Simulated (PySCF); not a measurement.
## Spin-rotation constants: `C=CC1=C(C(=O)O)C1`, C6H6O2

Geometry:
```csv
atom,x (Å),y (Å),z (Å)
C1,-2.569,0.950,0.047
C2,-1.245,1.079,0.164
C3,-0.361,-0.016,0.016
C4,0.858,-0.527,0.004
C5,2.282,-0.376,0.133
O6,3.099,-1.258,0.020
O7,2.629,0.900,0.403
C8,-0.268,-1.486,-0.260
H9,-3.234,1.788,0.161
H10,-3.018,-0.006,-0.167
H11,-0.789,2.037,0.378
H12,3.594,0.961,0.482
H13,-0.552,-2.192,0.511
H14,-0.427,-1.852,-1.267
```

Theory: PySCF 2.14.0, GIAO PBE0/pcSseg-1 magnetisability, rotational g tensor and spin-rotation constants, non-relativistic, gas phase. Geometry: GFN2-xTB.

Give the nuclear spin-rotation constants along the inertial axes (H = +C I·J) beside the isotropic shieldings.

Rotational constants 5.1516, 1.1414, 0.9402 GHz. A star marks the isotopologue with that one atom substituted, in its own axes.
```tsv
atom	isotope	Caa (kHz)	Cbb (kHz)	Ccc (kHz)	mean (kHz)	σ (ppm)
H9	1H	0.122	-0.027	-0.107	-0.004	25.2
H10	1H	-0.459	0.102	-0.111	-0.156	25.4
H11	1H	-0.493	0.119	-0.099	-0.158	24.3
H12	1H	0.295	-0.092	-0.130	0.024	25.5
H13	1H	-0.556	-0.056	-0.036	-0.216	30.3
H14	1H	-0.556	-0.055	-0.036	-0.216	30.3
C1	13C*	1.998	0.525	0.123	0.882	45.2
C2	13C*	1.764	0.548	0.111	0.808	54.9
C3	13C*	1.695	0.586	0.115	0.799	50.8
C4	13C*	1.732	0.452	0.119	0.768	74.2
C5	13C*	1.901	0.525	0.241	0.889	22.1
O6	17O*	-3.016	-0.638	-0.096	-1.250	-111.5
O7	17O*	-1.696	-0.155	-0.190	-0.680	122.3
C8	13C*	0.798	0.231	0.030	0.353	175.7
```
For the geometry as given, no vibrational averaging.

How do the rotational constants and the g tensor change when H9, H10, H11, H12, H13, H14 are replaced by deuterium?

Constants 4.3180, 1.0396, 0.8472 GHz; g -0.0671, -0.0145, 0.0018, against -0.0799, -0.0158, 0.0021 before.

The PySCF run behind this (14 atoms in its input) took 19 s (wall time) on one thread of Intel Xeon 6975P-C, with a peak memory of 0.84 GiB. The host was shared with other jobs, which can slow a run.
